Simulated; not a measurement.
Program: an electronic-structure code.

Input:

```yaml
crystal:
  periodic: [false, false, false]
  atoms:
    - { symbol: C, position_ang: [0.054828, -1.159593, 1.217328] }
    - { symbol: C, position_ang: [0.581681, -0.192157, 0.165564] }
    - { symbol: C, position_ang: [1.386122, -0.924838, -0.863374] }
    - { symbol: F, position_ang: [0.508918, -1.840285, -1.605087] }
    - { symbol: Si, position_ang: [-0.764504, 0.904001, -0.733569] }
    - { symbol: "N", position_ang: [-1.421227, 2.106441, 0.321534] }
    - { symbol: H, position_ang: [0.894948, -1.683014, 1.713415] }
    - { symbol: H, position_ang: [-0.681055, -1.906431, 0.793776] }
    - { symbol: H, position_ang: [-0.415542, -0.536836, 1.980903] }
    - { symbol: H, position_ang: [1.252002, 0.555403, 0.668555] }
    - { symbol: H, position_ang: [1.765597, -0.201, -1.600014] }
    - { symbol: H, position_ang: [2.179235, -1.566257, -0.458363] }
    - { symbol: H, position_ang: [-0.097073, 1.353848, -2.015254] }
    - { symbol: H, position_ang: [-2.042973, 0.112096, -1.066051] }
    - { symbol: H, position_ang: [-2.406881, 2.47235, 0.230417] }
    - { symbol: H, position_ang: [-0.737085, 2.778943, 0.780112] }
basis:
  gaussian: { orbitals: "6-31G" }
hamiltonian:
  xc: blyp
  dispersion: d4
md:
  timestep: -0.5
  n_steps: 25
  ensemble: nve_milne
  temperature: 300.0
  initial_velocities: maxwell_boltzmann
  seed: 594104
scf:
  lower_state_search: "off"
```

Launched with:

```bash
$ dft run input.yaml --threads 1 --pin off --max-ram 2048MiB --backend cpu --events-out ev --progress --plain --runs-dir out
```

Q: What happens when this is run?

A: The program refused the input.

```
Error: invalid value for `md.timestep`: must be finite and > 0; got -0.5 fs
```

Time and hardware: the BLYP-D4/6-31G dynamics run behind this (16 atoms in its input) lasted 0.04 s of wall time on one thread of Arm Neoverse N1. The host was shared, so the time is rough. The program was a development build.
